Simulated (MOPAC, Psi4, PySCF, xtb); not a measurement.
Torsional profile of SMILES c1ncc(C=Cc2sccc2)cc1. Scanned: dihedral C2–C1–C8–C9; all other coordinates were relaxed at GFN2-xTB. Points at φ and −φ are mirror images.

Atom numbering (GFN2-xTB optimised geometry, Å):
```
22

C     -0.1845    -0.4050    -0.4191
C      0.7045     0.3671     0.2283
C      2.0955     0.4439    -0.0904
C      3.0471     1.2121     0.5340
C      4.3327     1.0655    -0.0168
C      4.3582     0.1893    -1.0559
S      2.8113    -0.4773    -1.3855
C     -1.5968    -0.5143    -0.1322
C     -2.2523     0.1866     0.8858
C     -3.6094     0.0043     1.0705
C     -4.2833    -0.8746     0.2339
N     -3.6838    -1.5475    -0.7347
C     -2.3905    -1.3713    -0.9076
H      0.1680    -1.0158    -1.2419
H      0.3992     0.9936     1.0558
H      2.8235     1.8602     1.3629
H      5.2014     1.5879     0.3426
H      5.1954    -0.1100    -1.6547
H     -1.7074     0.8656     1.5249
H     -4.1373     0.5337     1.8491
H     -5.3456    -1.0503     0.3397
H     -1.9460    -1.9439    -1.7127
```

Levels of theory: PBE/def2-SVP // GFN2-xTB (Psi4); GFN1-xTB // GFN2-xTB (xtb); RKS-B3LYP/LANL2DZ = PySCF 2.14.0 with restricted B3LYP/LANL2DZ, with its core potentials past Ne // GFN2-xTB; AM1, restricted, heats of formation // GFN2-xTB (MOPAC); PM6, restricted, heats of formation // GFN2-xTB (MOPAC); PBE-D3(BJ)/def2-SVP // GFN2-xTB (Psi4).

Energies in kJ/mol, each method relative to its own lowest point.

| φ / ° | PBE/def2-SVP | GFN1-xTB | RKS-B3LYP/LANL2DZ | AM1 | PM6 | PBE-D3(BJ)/def2-SVP |
|---|---|---|---|---|---|---|
| -165 | 2.4 | 0.8 | 1.6 | 0.2 | 0.5 | 2.4 |
| -150 | 5.0 | 2.5 | 4.3 | 0.9 | 0.0 | 5.0 |
| -135 | 10.1 | 6.1 | 9.5 | 3.1 | 0.4 | 10.1 |
| -120 | 17.2 | 11.2 | 16.5 | 6.4 | 1.5 | 17.2 |
| -105 | 24.1 | 16.0 | 23.1 | 8.8 | 2.1 | 24.3 |
| -90 | 27.3 | 18.0 | 25.9 | 9.2 | 2.0 | 27.6 |
| -75 | 24.5 | 16.1 | 23.4 | 8.4 | 2.0 | 24.8 |
| -60 | 17.8 | 11.4 | 17.0 | 6.1 | 1.4 | 18.0 |
| -45 | 10.3 | 6.1 | 9.7 | 3.0 | 0.6 | 10.3 |
| -30 | 4.5 | 2.4 | 4.1 | 0.8 | 0.3 | 4.5 |
| -15 | 1.1 | 0.5 | 0.9 | 0.0 | 0.7 | 1.1 |
| 0 | 0.0 | 0.0 | 0.0 | 0.0 | 1.0 | 0.0 |
| 15 | 1.1 | 0.5 | 0.9 | 0.0 | 0.7 | 1.1 |
| 30 | 4.5 | 2.4 | 4.1 | 0.8 | 0.3 | 4.5 |
| 45 | 10.3 | 6.1 | 9.7 | 3.0 | 0.6 | 10.3 |
| 60 | 17.8 | 11.4 | 17.0 | 6.1 | 1.4 | 18.0 |
| 75 | 24.5 | 16.1 | 23.4 | 8.4 | 2.0 | 24.8 |
| 90 | 27.3 | 18.0 | 25.9 | 9.2 | 2.0 | 27.6 |
| 105 | 24.1 | 16.0 | 23.1 | 8.8 | 2.1 | 24.3 |
| 120 | 17.2 | 11.2 | 16.5 | 6.4 | 1.5 | 17.2 |
| 135 | 10.1 | 6.1 | 9.5 | 3.1 | 0.4 | 10.1 |
| 150 | 5.0 | 2.5 | 4.3 | 0.9 | 0.0 | 5.0 |
| 165 | 2.4 | 0.8 | 1.6 | 0.2 | 0.5 | 2.4 |
| 180 | 1.6 | 0.3 | 0.9 | 0.3 | 0.8 | 1.6 |

Root-mean-square difference from the PBE-D3(BJ)/def2-SVP profile, itself a level with limits, after the best constant shift (kJ/mol): PBE/def2-SVP 0.1, GFN1-xTB 3.1, RKS-B3LYP/LANL2DZ 0.5, AM1 6.0, PM6 8.9.
